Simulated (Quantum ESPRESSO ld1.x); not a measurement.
No4+, 98 electrons, occupied as [Rn] 5f11 6d1 (not the ground configuration).

All-electron calculation, scalar-relativistic Kohn-Sham, revPBE, spin-unpolarised, spherical densities, point nucleus. Program: ld1.x of Quantum ESPRESSO 7.5.

Energy parts (hartree):
total: -36589.049
kinetic: 45546.000
electron-nucleus: -94769.754
Hartree: 13205.428
exchange-correlation: -570.722

Orbitals (lengths in bohr, moments of r in powers of bohr; <r^-3> diverges for s and p1/2; r(90%) holds 90 % of the orbital's charge):
[
 {"orbital": "1s", "occ.": "2", "eigenvalue (hartree)": "-5532.08", "<r>": "0.01157", "<r^-3>": "-", "r(90%)": "0.0217"},
 {"orbital": "2s", "occ.": "2", "eigenvalue (hartree)": "-1079.46", "<r>": "0.04856", "<r^-3>": "-", "r(90%)": "0.0763"},
 {"orbital": "2p", "occ.": "6", "eigenvalue (hartree)": "-856.644", "<r>": "0.04692", "<r^-3>": "74840", "r(90%)": "0.0770"},
 {"orbital": "3s", "occ.": "2", "eigenvalue (hartree)": "-282.633", "<r>": "0.1258", "<r^-3>": "-", "r(90%)": "0.185"},
 {"orbital": "3p", "occ.": "6", "eigenvalue (hartree)": "-222.293", "<r>": "0.1329", "<r^-3>": "18930", "r(90%)": "0.199"},
 {"orbital": "3d", "occ.": "10", "eigenvalue (hartree)": "-178.800", "<r>": "0.1216", "<r^-3>": "1885", "r(90%)": "0.188"},
 {"orbital": "4s", "occ.": "2", "eigenvalue (hartree)": "-77.6030", "<r>": "0.2697", "<r^-3>": "-", "r(90%)": "0.385"},
 {"orbital": "4p", "occ.": "6", "eigenvalue (hartree)": "-58.0195", "<r>": "0.2959", "<r^-3>": "5253", "r(90%)": "0.426"},
 {"orbital": "4d", "occ.": "10", "eigenvalue (hartree)": "-41.4408", "<r>": "0.3056", "<r^-3>": "486.3", "r(90%)": "0.450"},
 {"orbital": "4f", "occ.": "14", "eigenvalue (hartree)": "-24.8963", "<r>": "0.2945", "<r^-3>": "112.8", "r(90%)": "0.451"},
 {"orbital": "5s", "occ.": "2", "eigenvalue (hartree)": "-19.5454", "<r>": "0.5441", "<r^-3>": "-", "r(90%)": "0.766"},
 {"orbital": "5p", "occ.": "6", "eigenvalue (hartree)": "-13.2270", "<r>": "0.6197", "<r^-3>": "1385", "r(90%)": "0.879"},
 {"orbital": "5d", "occ.": "10", "eigenvalue (hartree)": "-7.47087", "<r>": "0.7107", "<r^-3>": "109.1", "r(90%)": "1.03"},
 {"orbital": "6s", "occ.": "2", "eigenvalue (hartree)": "-4.23252", "<r>": "1.165", "<r^-3>": "-", "r(90%)": "1.65"},
 {"orbital": "6p", "occ.": "6", "eigenvalue (hartree)": "-2.67375", "<r>": "1.439", "<r^-3>": "239.2", "r(90%)": "2.05"},
 {"orbital": "5f", "occ.": "11", "eigenvalue (hartree)": "-2.18080", "<r>": "0.9518", "<r^-3>": "15.12", "r(90%)": "1.48"},
 {"orbital": "6d", "occ.": "1", "eigenvalue (hartree)": "-1.37520", "<r>": "2.007", "<r^-3>": "11.51", "r(90%)": "2.94"}
]

The highest occupied level is 6d at -37.421 eV. Summed over all electrons, <r^2> = 45.85 bohr^2, which gives a Langevin (diamagnetic) susceptibility term of -36.3 x 10^-6 cm^3/mol.

The calculation behind this needed 2.1 s of wall time on one thread (processor not recorded).
